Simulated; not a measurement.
PBE against CCSD(T) for [Zn(OH)]+. Each level is taken at its own relaxed geometries (where no basis is named, def2-TZVP; correlated levels with the program's default frozen cores; DFT functionals carry a dispersion term only where D3 is named; B3LYP without a tag has the VWN-RPA local term).

The structure compared is the lowest at CCSD(T) among those that both levels reach and that pass the checks made (modes over 15 cm⁻¹, clear bonding, no singlet with degenerate open orbitals and, where defined, T1 under 0.022 for singlets or 0.03 for open shells and <S²> within 0.1 of the pure value). Its geometry at PBE:

```xyz
3

Zn    -0.8882    -0.6797    -0.7386
O      0.4219    -0.1506     0.3385
H      0.4665     0.8302     0.4001
```
Charge +1, spin multiplicity 1.

```
quantity                                              B3LYP/6-31G*    PBE  B3LYP (VWN5)   PBE0  CAM-B3LYP  MP2/6-31G*    MP2     CCSD(T)
----------------------------------------------------  ------------  -----  ------------  -----  ---------  ----------  -----  ----------
triplet above singlet (kcal/mol)                                 -   38.2          31.1   31.6       31.3           -   43.1  (withheld)
mean O–H bond of the singlet (Å)                             0.978  0.984         0.974  0.969      0.970       0.980  0.975  (withheld)
mean O–Zn bond of the singlet (Å)                            1.737  1.777         1.771  1.755      1.748       1.737  1.747  (withheld)
highest mode of the singlet (cm⁻¹)                            3691   3600          3710   3788       3766        3711   3724  (withheld)
harmonic zero-point energy of the singlet (kcal/mol)          7.61   7.35          7.53   7.67       7.64        7.56   7.54  (withheld)
```

Q: Estimate the withheld CCSD(T) values from the levels shown.

A: 
- triplet above singlet (kcal/mol), CCSD(T): 36.9
- mean O–H bond of the singlet (Å), CCSD(T): 0.973
- mean O–Zn bond of the singlet (Å), CCSD(T): 1.760
- highest mode of the singlet (cm⁻¹), CCSD(T): 3741
- harmonic zero-point energy of the singlet (kcal/mol), CCSD(T): 7.51

PBE − CCSD(T): triplet above singlet (kcal/mol) +1.3; mean O–H bond of the singlet (Å) +0.011; mean O–Zn bond of the singlet (Å) +0.016; highest mode of the singlet (cm⁻¹) -141; harmonic zero-point energy of the singlet (kcal/mol) -0.16.

A dash: that level gave no like point that passes the checks.

Energy differences are electronic, without zero-point terms. Open shells are unrestricted. Singlets are restricted at MP2, CCSD(T), MP2/6-31G*. Singlets are unrestricted at PBE, B3LYP (VWN5), PBE0, CAM-B3LYP, B3LYP/6-31G*. CCSD(T) started from a stationary point reached with r2SCANh/def2-TZVP; MP2 started from a stationary point reached with r2SCANh/def2-TZVP. Only some starts were tried; other isomers or loose complexes may lie lower. Modes are matched by rank, not by symmetry. The multiplicity alone is fixed; the levels may sit in different spatial states. 

CCSD(T) is a level with limits of its own, so these are differences from it and not errors. Atoms up to krypton are treated without relativity. Differences are taken before rounding.
Like structures have the same bonds, angles within 12° and torsions within 30°; open shells and d-metal species must also agree within 0.045 Å and 12 % in the top mode, and such a diatomic may not be both longer by over 0.015 Å and stiffer by over 3 % at one level, to screen out the grossest mismatches of electronic state.
MP2/6-31G*, MP2, CCSD(T): Frozen core orbitals: 6, fewer than the noble-gas cores hold.
Bonds are judged by distance (1.2 times the sum of covalent radii, 1.32 for bridging hydrogen, 1.5 where pieces are held stiffly; atoms across a flat four-ring of two O, N, S or halogen bridges, and doubly bridged s-block atoms, are not joined).
